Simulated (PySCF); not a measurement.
# At⁵⁶⁺: ionisation energy

At⁵⁶⁺ [Ar] 3d10 4s1 [4s1/2^1, M_J = 1/2] → At⁵⁷⁺ [Ar] 3d10, as a difference of total energies. Calculation: PySCF 2.14, in an uncontracted even-tempered set (16 s from 9.2 bohr⁻², ratio 2.8; 13 p from 12 bohr⁻², ratio 2.8; 8 d from 21 bohr⁻², ratio 2.8; 4 f from 47 bohr⁻², ratio 3); the two-component X2C-1e Hamiltonian. Correlated levels: [Ne] frozen; the 72 highest virtual spinors dropped. "Screened" scales the spin-orbit matrix elements by Boettger's factors to mimic the two-electron term; Breit and QED terms are absent.

| method | ionisation energy (eV) |
| --- | --- |
| GHF (spin-free) | 3627.6 |
| GMP2 (spin-free) | 3628.9 |
| GHF (screened spin-orbit) | 3626.8 |
| GMP2 (screened spin-orbit) | 3628.1 |

Breit and QED terms and the two-electron picture change are absent.

For comparison: 3649 ± 3 eV (semi-empirical (NIST evaluation); NIST Atomic Spectra Database, ionization energies).
